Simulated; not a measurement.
The same ligand exchange along the group B, Al, Ga, In.

Computed with an electronic-structure code on PBE0-D4/def2-TZVP structures; ΔE is electronic, products minus reactants. CCSD(T)/CBS adds triple-zeta CCSD(T) − MP2 to the extrapolated MP2 energy (def2 sets, frozen cores). This one scheme is used for every species. DFT in def2-TZVPP. def2 core potentials past Kr. For Ga, In outer-core shells are correlated without core-valence functions, which leaves a few kJ/mol of doubt a bond. Scalar relativity is left out up to krypton. One conformer a species, not always the lowest.

| reaction | MP2/CBS(def2) (kJ/mol) | CCSD(T)/def2-SVP (kJ/mol) | r2SCAN-D4 (kJ/mol) | B97M-V (kJ/mol) | CCSD(T)/CBS(def2) (kJ/mol) |
| --- | --- | --- | --- | --- | --- |
| `C=CB(F)F` + `N=C=O` → `O=C=NB(F)F` + `C=C` | -72 | -82 | -72 | -74 | -70 |
| `C=[CH][Al]([F])[F]` + `N=C=O` → `O=C=[N][Al]([F])[F]` + `C=C` | -126 | -130 | -121 | -123 | -123 |
| `C=[CH][Ga]([F])[F]` + `N=C=O` → `O=C=[N][Ga]([F])[F]` + `C=C` | -54 | -69 | -51 | -55 | -53 |
| `C=[CH][In]([F])[F]` + `N=C=O` → `O=C=[N][In]([F])[F]` + `C=C` | -43 | -54 | -37 | -45 | -44 |

Largest T1 diagnostic: 0.018, for `N=C=O`.

Wall-clock times of runs on species here (4 to 8 atoms): PBE0-D4/def2-TZVPP single point (10 runs), 0.5 to 3.4 s each; PBE0-D4/def2-TZVP vibrational analysis (10 runs), 12 s to 2.5 min each. They ran on 2 to 4 threads of various AMD EPYC, Arm Neoverse and Intel Xeon processors (where recorded). Some hosts were shared, so the times are rough. The program was a development build.
